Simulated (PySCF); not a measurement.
Cost against size for one kind of job: GIAO PBE0/pcSseg-1 NMR shielding, non-relativistic, gas phase in PySCF; work: shieldings, ring-centre shieldings, charges and field gradients. Hardware: one thread of an Arm Neoverse V2, shared host. The host was shared with other jobs, so the times are rough.

| species (SMILES) | atoms | electrons | basis functions | SCF cycles | wall time |
| --- | --- | --- | --- | --- | --- |
| [GeH3][O]C1CC1 | 13 | 66 | 149 | 12 | 13 s |
| C=C(C)c1[cH+]c1F | 13 | 50 | 149 | 14 | 14 s |
| FC1=CC=C[CH+]C1 | 13 | 50 | 149 | 14 | ? |
| [SiH3]c1nncc(Cl)n1 | 12 | 74 | 170 | 15 | 20 s |
| C=Cc1nn[n-]c1OC | 15 | 66 | 183 | 14 | 23 s |
| CCn1cc(SC)nn1 | 18 | 76 | 205 | 14 | 30 s |
| B[C@@H]1CCC[C+](C)C1 | 22 | 60 | 206 | 14 | ? |
| [SiH3][Si@@]1(Br)[SiH2][CH2][GeH2]1 | 15 | 124 | 216 | 12 | 46 s |
| [SiH3][CH2][GeH2][n]1cccc1 | 19 | 94 | 222 | 12 | 48 s |

Task: Estimate the withheld figures.

Result: `FC1=CC=C[CH+]C1`: 17 s; `B[C@@H]1CCC[C+](C)C1`: 35 s.
